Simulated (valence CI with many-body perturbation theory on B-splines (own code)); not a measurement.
# Hs⁹⁵⁺: calculated level list

Method: relativistic CI+MBPT: three valence electrons over a frozen Dirac-Fock core [Ne], radial functions for each j: 11 s, 11 p, 10 d, 8 f, 5 g, 2 h, with the one-electron correlation potential Σ1 (screened to all orders), the two-electron term Σ2, the three-electron term Σ3, Breit, model QED; selected single and double excitations, second order for the rest, scaled by the run's own slope (own B-spline code, finite nucleus).

The last digits are not significant, and no measured levels were compared; by estimate large intervals hold to a few tenths of a per cent, small ones and those within an open d or f shell to about a per cent.

Levels 46 to 90 of 179, with energies above the lowest level, (3s^2 3p1/2) J=1/2. "Leading %" is the weight of the configuration and term that name the level; weights of strongly mixed levels are sums over their largest components and can fall short, so below about 35 % the name and the second component can differ from the true leading terms, or belong to a minority configuration. In the jj column 3d3/2^4 stands for four electrons in 3d with j = 3/2.

```tsv
No.	Configuration	Term	J	E (Ry)	Leading %	Leading jj	g
46	3s 3p 3d	4D°	7/2	443.91	50	3s 3p3/2 3d5/2 (100 %)	1.265
47	3s 3p 3d	2D°	3/2	444.60	45	3s 3p3/2 3d5/2 (99 %)	1.115
48	3s 3p 3d	2F°	7/2	446.45	70	3s 3p3/2 3d5/2 (100 %)	1.174
49	3s 3p 3d	2P°	1/2	447.26	82	3s 3p3/2 3d5/2 (99 %)	0.750
50	3s 3p 3d	2P°	3/2	448.64	71	3s 3p3/2 3d5/2 (100 %)	1.279
51	3s 3p 3d	2D°	5/2	448.84	61	3s 3p3/2 3d5/2 (99 %)	1.105
52	3p 3d2	4G°	5/2	455.53	49	3p1/2 3d3/2^2 (100 %)	0.730
53	3p 3d2	2P°	1/2	461.14	51	3p1/2 3d3/2^2 (100 %)	0.617
54	3p 3d2	2D°	3/2	461.36	43	3p1/2 3d3/2^2 (100 %)	0.786
55	3p2 3d	4D	7/2	465.89	47	3p1/2 3p3/2 3d5/2 (91 %)	1.274
56	3p2 3d	2G	9/2	466.25	53	3p1/2 3p3/2 3d5/2 (80 %)	1.147
57	3p2 3d	2P	3/2	467.20	50	3p1/2 3p3/2 3d5/2 (89 %)	1.297
58	3p2 3d	2D	5/2	467.37	37	3p1/2 3p3/2 3d5/2 (79 %)	1.106
59	3s 3d2	4F	7/2	468.15	38	3s 3d3/2 3d5/2 (50 %)	1.161
60	3p2 3d	4P	5/2	469.13	41	3p1/2 3p3/2 3d5/2 (86 %)	1.253
61	3s 3d2	4F	5/2	469.92	55	3s 3d3/2 3d5/2 (91 %)	1.104
62	3p2 3d	2P	1/2	470.01	36	3p1/2 3p3/2 3d5/2 (70 %)	1.241
63	3s 3d2	4P	3/2	470.76	81	3s 3d3/2 3d5/2 (99 %)	1.497
64	3p2 3d	2D	3/2	470.78	44	3p1/2 3p3/2 3d5/2 (81 %)	0.950
65	3s 3d2	4F	7/2	470.91	35	3s 3d3/2 3d5/2 (65 %)	1.069
66	3s 3d2	2G	9/2	472.45	60	3s 3d3/2 3d5/2 (80 %)	1.140
67	3s 3d2	2G	7/2	473.34	49	3s 3d3/2 3d5/2 (75 %)	1.001
68	3s 3d2	2F	5/2	473.38	39	3s 3d3/2 3d5/2 (73 %)	1.124
69	3s 3d2	2P	3/2	474.41	35	3s 3d3/2 3d5/2 (70 %)	1.076
70	3s 3d2	2P	1/2	475.41	45	3s 3d3/2 3d5/2 (69 %)	1.254
71	3p 3d2	4G°	7/2	491.06	52	3p1/2 3d3/2 3d5/2 (100 %)	0.987
72	3p 3d2	2D°	5/2	491.42	24	3p1/2 3d3/2 3d5/2 (100 %)	1.033
73	3p 3d2	4D°	3/2	492.22	41	3p1/2 3d3/2 3d5/2 (100 %)	1.125
74	3p 3d2	4P°	1/2	492.67	50	3p1/2 3d3/2 3d5/2 (100 %)	1.757
75	3p 3d2	2H°	9/2	492.68	57	3p1/2 3d3/2 3d5/2 (100 %)	0.980
76	3p 3d2	2D°	5/2	496.13	28	3p1/2 3d3/2 3d5/2 (100 %)	1.117
77	3p 3d2	2F°	7/2	496.72	50	3p1/2 3d3/2 3d5/2 (100 %)	1.073
78	3p 3d2	2P°	3/2	497.48	34	3p1/2 3d3/2 3d5/2 (100 %)	1.311
79	3s 3d2	4F	9/2	503.59	76	3s 3d5/2^2 (100 %)	1.249
80	3s 3d2	2D	5/2	505.52	49	3s 3d5/2^2 (100 %)	1.318
81	3s 3d2	2F	7/2	506.53	63	3s 3d5/2^2 (99 %)	1.080
82	3s 3d2	2D	3/2	507.21	45	3s 3d5/2^2 (99 %)	1.039
83	3s 3d2	2S	1/2	509.36	62	3s 3d5/2^2 (99 %)	1.908
84	3p 3d2	4D°	7/2	527.83	41	3p1/2 3d5/2^2 (100 %)	1.225
85	3p 3d2	2G°	9/2	528.54	38	3p1/2 3d5/2^2 (100 %)	1.105
86	3p 3d2	2P°	3/2	529.30	30	3p1/2 3d5/2^2 (100 %)	1.289
87	3p 3d2	2F°	5/2	529.70	39	3p1/2 3d5/2^2 (100 %)	1.064
88	3p 3d2	2P°	1/2	532.69	70	3p1/2 3d5/2^2 (100 %)	0.618
89	3p3	2P°	3/2	592.24	50	3p3/2^3 (100 %)	1.297
90	3s2 4s	2S	1/2	599.07	99	3s^2 4s (99 %)	1.977
```

Where two levels of one J and parity lie close, their mixing, g and order are uncertain.

The calculation behind this needed 89 s of wall time on one thread of Arm Neoverse V1. The host was shared with other jobs, which can slow a run.
